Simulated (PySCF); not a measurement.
**How good is the calculation?**

Structure with atom numbers: `[OH:1][CH2:2][c:3]1[cH:4][cH:5][cH:6][o:7]1`. Each H is labelled by its parent atom.

Published estimates (parent shift plus substituent increments) and measurements: δ 1H H(C6) 7.37; H(C5) 6.31; H(C4) 6.26 ppm (estimated from measurements, as parent shift plus tabulated substituent increment; solution, not stated per compound (mostly CDCl3 or CCl4); Pretsch, Buehlmann, Badertscher, Structure Determination of Organic Compounds, 4th ed. (2009)).

- GIAO B97-2/pcSseg-2 shieldings
- PBE0-D3(BJ)/def2-TZVP structure
- run in PySCF
- gas phase, non-relativistic Hamiltonian, equivalent nuclei averaged, single conformer

(1) How close does the calculation come?

(2) How far are the unscaled 1H shifts from the references?

## Answers

(1) 
Reference values: estimated from measurements, as parent shift plus tabulated substituent increment (solution, not stated per compound (mostly CDCl3 or CCl4); Pretsch, Buehlmann, Badertscher, Structure Determination of Organic Compounds, 4th ed. (2009)).
```
atoms  quantity  reference  computed  computed, scaled
H(C6)      δ 1H       7.37      7.56              7.23
H(C5)      δ 1H       6.31      6.56              6.29
H(C4)      δ 1H       6.26      6.44              6.19
```

Computed shifts are σ(ref) − σ with the named reference compound (TMS for H and C) calculated as an isolated molecule at the same level. The measured values may be among those fitted. Expected solution values come from regression of measured δ (H and C: mostly CDCl3, vs TMS) on computed σ: 1H: δ = 29.81 − 0.938σ (rms 0.14 ppm, 293 shifts, 0.16 ppm with the 4 outliers that the fit left out). Occasional misses reach two or three times the rms, and more in compound classes unlike the fitted ones. Hydrogens on heteroatoms aren't scaled, only referred to computed TMS.

(2) Mean signed difference +0.21 ppm, mean absolute 0.21 ppm over 3 comparisons; the largest is +0.25 ppm at H(C5) (hydrogen on an aromatic CH).

Run time: the B97-2/pcSseg-2 NMR shielding run behind this (13 atoms in its input) took 88 s on one thread of Arm Neoverse N1, with a peak memory of 1.3 GiB. The host was shared with other jobs.
